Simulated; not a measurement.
Reaction (formal exchange of groups at the Si–B bond): `B[SiH2]CN` + `CC(=S)CF` → `NC[SiH2]F` + `BCC(C)=S`

Program: an electronic-structure code. Geometries: PBE0-D4/def2-TZVP. ΔE: electronic, gas phase. CCSD(T)/CBS is the MP2 limit (def2-TZVPP, def2-QZVPP) plus CCSD(T) − MP2 in def2-TZVPP, frozen cores. DFT in def2-TZVPP. B3LYP here is the variant with VWN-RPA as its local correlation; programs differ in this. Each species was taken in one conformer, which may not be the lowest.

`B[SiH2]CN`:

Cartesian coordinates in Å:
```
B -1.244 1.963 0.532
Si -0.283 0.218 0.794
C 0.615 -0.418 -0.739
N 1.204 -1.730 -0.504
H -1.377 2.484 -0.538
H -1.737 2.519 1.470
H 0.658 0.304 1.947
H -1.335 -0.782 1.171
H -0.079 -0.367 -1.594
H 1.418 0.295 -0.959
H 1.664 -2.082 -1.334
H 0.496 -2.404 -0.246
```

`CC(=S)CF`:

```xyz
10

C    -0.699   -1.075    0.147
C     0.194    0.027    0.587
S     0.765    0.202    2.090
C     0.579    1.036   -0.457
F     0.017    0.766   -1.688
H    -1.627   -0.662   -0.263
H    -0.918   -1.749    0.972
H    -0.233   -1.625   -0.677
H     1.667    1.048   -0.571
H     0.255    2.032   -0.141
```

`NC[SiH2]F`:

Cartesian coordinates in Å:
```
N -1.246 0.496 -0.588
C -0.431 0.147 0.574
Si 1.243 -0.305 -0.128
F 2.176 -0.953 1.007
H -1.508 -0.329 -1.110
H -2.099 0.970 -0.321
H -0.303 1.037 1.197
H -0.844 -0.636 1.226
H 1.074 -1.318 -1.203
H 1.937 0.893 -0.655
```

`BCC(C)=S`:

Z-matrix (Å, degrees):
```
C
C 1 1.488
B 1 1.562 2 115.0
H 1 1.093 2 111.7 3 -127.4
H 1 1.107 2 110.6 3 114.2
S 2 1.622 1 121.8 3 103.0
C 2 1.492 1 115.6 3 -75.5
H 3 1.195 1 118.8 2 -165.0
H 3 1.196 1 121.6 2 17.6
H 7 1.095 2 110.2 1 50.6
H 7 1.087 2 111.7 1 173.0
H 7 1.096 2 109.3 1 -66.0
```

| level | ΔE (kJ/mol) | difference from CCSD(T)/CBS |
| --- | --- | --- |
| PBE-D4 | -235.4 | 25.3 |
| r2SCAN-D4 | -251.2 | 9.5 |
| PBE0-D4 | -244.2 | 16.5 |
| ωB97X-V | -248.4 | 12.3 |
| B2PLYP | -258.4 | 2.3 |
| r2SCAN | -250.8 | 9.9 |
| PBE0 | -242.9 | 17.8 |
| B3LYP | -249.1 | 11.6 |
| HF/def2-TZVPP | -260.5 | 0.2 |
| MP2/def2-TZVPP | -273.6 | -12.9 |
| CCSD/def2-TZVPP | -256.2 | 4.5 |
| CCSD(T)/def2-TZVPP | -254.8 | 5.9 |
| HF/def2-QZVPP | -263.4 | -2.7 |
| MP2/def2-QZVPP | -278.0 | -17.3 |
| SCS-MP2/def2-QZVPP | -270.9 | -10.2 |
| CCSD/CBS(def2) | -262.1 | -1.4 |
| CCSD(T)/CBS | -260.7 | 0 |

Largest T1 diagnostic among the species: 0.015.

From PBE to PBE0 (25 % exact exchange), in def2-TZVPP and without D4, ΔE moves by −9.0 kJ/mol.

CCSD(T)/CBS has its own doubt, a few kJ/mol and more with outer-core shells, so smaller differences from it don't rank the levels.

Wall times of runs on species here (10 to 12 atoms): PBE-D4/def2-TZVPP single point (4 runs), 1.9 to 4 s each; PBE0-D4/def2-TZVPP single point (4 runs), 2.2 to 4.1 s each; wB97X-V/def2-TZVPP single point (4 runs), 6 to 13 s each; MP2/def2-QZVPP single point (4 runs), 19 to 35 s each; CCSD(T)/def2-TZVPP single point (4 runs), 1.8 to 11 min each; PBE0-D4/def2-TZVP vibrational analysis (3 runs), 2.3 to 3.7 min each. They ran on 2 to 4 threads of Arm Neoverse V1 or Arm Neoverse V2 (where recorded). Some hosts were shared with other jobs. The program was a development build.
